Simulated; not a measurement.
Isolated molecules relaxed with PBE0-D4/def2-TZVP; ΔE leaves out vibrations. CBS: MP2 limit from def2 TZ/QZ plus the TZ coupled-cluster correction, frozen cores. DFT in def2-TZVPP. Each species was taken in one conformer, which may not be the lowest.

Reaction (formal exchange of groups at a C–Si bond): `O=C[SiH](O)S` + `CCN` → `NCCC=O` + `O[SiH2]S`

`O=C[SiH](O)S`:

Cartesian coordinates in Å:
```
O 1.642 -0.594 -1.098
C 0.994 0.391 -0.828
Si -0.218 0.287 0.660
O 0.115 -1.173 1.309
S -2.206 0.536 -0.049
H 1.086 1.301 -1.462
H -0.037 1.390 1.631
H 0.747 -1.672 0.776
H -2.122 -0.467 -0.941
```

`CCN`:

```xyz
10

C     0.395    0.915   -0.397
C     0.236   -0.269    0.544
N    -0.805   -1.221    0.193
H     1.195    1.584   -0.068
H    -0.529    1.499   -0.450
H     0.635    0.579   -1.410
H     0.031    0.091    1.557
H     1.182   -0.818    0.608
H    -0.635   -1.603   -0.730
H    -1.705   -0.758    0.152
```

`NCCC=O`:

```xyz
12

N    -1.823    0.380   -0.324
C    -0.393    0.307   -0.562
C     0.305   -0.331    0.631
C     1.745   -0.620    0.342
O     2.674   -0.208    0.980
H    -2.019    0.992    0.460
H    -2.299    0.770   -1.127
H     0.078    1.280   -0.772
H    -0.230   -0.318   -1.447
H     0.241    0.301    1.520
H    -0.197   -1.284    0.845
H     1.919   -1.269   -0.546
```

`O[SiH2]S`:

Z-matrix (Å, degrees):
```
Si
S 1 2.133
O 1 1.642 2 113.5
H 1 1.478 2 111.7 3 117.8
H 1 1.484 2 102.9 3 -122.0
H 2 1.344 1 94.6 3 -65.2
H 3 0.959 1 117.2 2 -51.2
```

```json
{"species": "`O=C[SiH](O)S`", "r2SCAN energy (Eh)": "-878.66172"}
{"species": "`CCN`", "r2SCAN energy (Eh)": "-135.14136"}
{"species": "`NCCC=O`", "r2SCAN energy (Eh)": "-248.44714"}
{"species": "`O[SiH2]S`", "r2SCAN energy (Eh)": "-765.35566"}
```

Q: Work out ΔE.

A: ΔE = (-248.44714) + (-765.35566) − (-878.66172) − (-135.14136) = 0.00028 Eh = +0.01 eV. CCSD(T)/CBS gives -0.01 eV.

Largest T1 diagnostic among the species: 0.014.

In def2-TZVPP, CCSD(T) changes the Hartree–Fock value by +0.11 eV (the triples alone add +0.02 eV) and MP2 changes it by +0.10 eV. From PBE to PBE0 (25 % exact exchange), in def2-TZVPP and without D4, ΔE moves by −0.05 eV. The D4 term adds +0.03 eV with B3LYP and +0.02 eV with PBE0; it sums over pairs of atoms, weighted by their polarisabilities, and B3LYP, whose exchange is more repulsive, gets the larger term.

B3LYP here is the variant with VWN-RPA as its local correlation; programs differ in this.

Wall times of runs on species here (7 to 12 atoms): PBE0-D4/def2-TZVPP single point (4 runs), 1.2 to 4.7 s each; PBE0-D4/def2-TZVP relaxation (4 runs), 7.5 to 34 s each; CCSD(T)/def2-TZVPP single point (4 runs), 19 s to 2.2 min each; PBE0-D4/def2-TZVP vibrational analysis (3 runs), 47 s to 1.9 min each. They ran on 2 to 4 threads of various AMD EPYC, Arm Neoverse and Intel Xeon processors (where recorded). Some hosts were shared with other jobs. The program was a development build.
